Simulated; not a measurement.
Redistribution: C2H6O2Si + C2H8Si → C2H8O2Si2 + C2H6

Species: C2H6O2Si `C=C[SiH](O)O`, singlet; C2H8Si `CC[SiH3]`, singlet; C2H8O2Si2 `O[SiH](O)/C=C/[SiH3]`, singlet; C2H6 (ethane) `CC`, singlet. The partners trade H for SiH3; both sit on C, so the bond types are kept.

Shapes, held fixed at every level: PBE0-D4/def2-TZVP. Flexible molecules stand in one conformer, not always the lowest. Programs: an electronic-structure code. Electronic energies: no zero-point or thermal term.

```csv
level,kind,ΔE (kJ/mol),less CCSD(T)/CBS estimate
r2SCAN-D4/def2-TZVPP,meta-GGA,-5.4,-1.3
B3LYP-D4/def2-TZVPP,global hybrid,-6.3,-2.2
B2PLYP/def2-TZVPP,double hybrid,-5.6,-1.5
MP2/def2-TZVPP,perturbation theory,-4.4,-0.3
CCSD(T)/def2-TZVPP,coupled cluster or CI,-3.9,+0.2
CCSD/def2-TZVPP,coupled cluster or CI,-3.5,+0.6
CCSD(T)/CBS estimate,coupled cluster or CI,-4.1,0.0
```

The highest level, CCSD(T)/CBS estimate, gives ΔE = -4.1 kJ/mol; the levels span -6.3 to -3.5. The column of differences is taken from that level and isn't an error. No measured value is set beside it here. The CBS estimate extrapolates MP2 from def2-TZVPP and def2-QZVPP and adds CCSD(T) − MP2 in the triple-zeta set, cores frozen.

Cost: 19 of the runs behind this (inputs of 8 to 14 atoms) took 0.9 s to 2.3 min of wall time each (median 6 s), on 2 to 4 threads of AMD EPYC 7R13 or Arm Neoverse V2 (where recorded), plus one NVIDIA H100 GPU for 4 of the runs. Some hosts and some GPUs were shared with other jobs. The program was a development build.
